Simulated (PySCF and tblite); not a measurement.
Values are calculated unless marked as measured or tabulated.
# Barrier and rate of a rotation

System: C₅H₄ClNO, numbered as in [CH2:1]=[CH:2][c:3]1[cH:4][n:5][o:6][c:7]1[Cl:8].

Motion: rotation about the C3–C2 bond (torsion C4–C3–C2–C1 from 0° to 180°, rising). Level: PBE0/pcSseg-1 + D3(BJ) on GFN2-xTB stationary points, with GFN2-xTB thermal terms. Rates follow Eyring's equation with the number of equivalent paths and no tunnelling. Run with tblite and PySCF.

| point | symmetry | E(GFN2) kcal/mol | E(DFT) kcal/mol | ZPE change kcal/mol | lowest mode cm⁻¹ | dipole D |
| --- | --- | --- | --- | --- | --- | --- |
| start | Cs | 0.0 | 0.0 | 0.00 | 82 | 2.84 |
| saddle | C1 | 4.2 | 4.3 | -0.24 | 98i | 3.16 |
| end | Cs | 0.4 | 1.1 | 0.03 | 59 | 2.88 |

```json
{
 "Electronic barrier": "4.3 kcal/mol",
 "Barrier with zero-point energy": "4.0 kcal/mol",
 "ΔH‡ (298 K)": "3.6 kcal/mol",
 "ΔS‡ (298 K, symmetry apart)": "-2.9 cal/(mol K)",
 "Paths": "2 equivalent paths",
 "End point": "a different minimum",
 "Mean lifetime of the start against this motion at 298 K": "150 ps",
 "Cost": "2.7 min on 1 thread of Intel Xeon @ 2.70GHz (shared host) (rough), peak memory 0.76 GiB, launched as `OMP_NUM_THREADS=1 python ens_run.py task.json out`"
}
```

```json
{"T/K": "150", "ΔG‡ kcal/mol": "4.2", "k s⁻¹": "5×10⁶", "ΔG kcal/mol": "1.1", "k back s⁻¹": "2.2×10⁸"}
{"T/K": "200", "ΔG‡ kcal/mol": "4.3", "k s⁻¹": "1.8×10⁸", "ΔG kcal/mol": "1.1", "k back s⁻¹": "3.3×10⁹"}
{"T/K": "250", "ΔG‡ kcal/mol": "4.4", "k s⁻¹": "1.6×10⁹", "ΔG kcal/mol": "1.2", "k back s⁻¹": "1.7×10¹⁰"}
{"T/K": "298", "ΔG‡ kcal/mol": "4.5", "k s⁻¹": "6.6×10⁹", "ΔG kcal/mol": "1.2", "k back s⁻¹": "4.9×10¹⁰"}
{"T/K": "350", "ΔG‡ kcal/mol": "4.6", "k s⁻¹": "2×10¹⁰", "ΔG kcal/mol": "1.2", "k back s⁻¹": "1.1×10¹¹"}
{"T/K": "400", "ΔG‡ kcal/mol": "4.7", "k s⁻¹": "4.4×10¹⁰", "ΔG kcal/mol": "1.2", "k back s⁻¹": "2.1×10¹¹"}
{"T/K": "500", "ΔG‡ kcal/mol": "5.0", "k s⁻¹": "1.4×10¹¹", "ΔG kcal/mol": "1.3", "k back s⁻¹": "5×10¹¹"}
```

ΔG and ΔG‡ leave out symmetry numbers and mirror images; rates count paths: 2 out, 2 back.
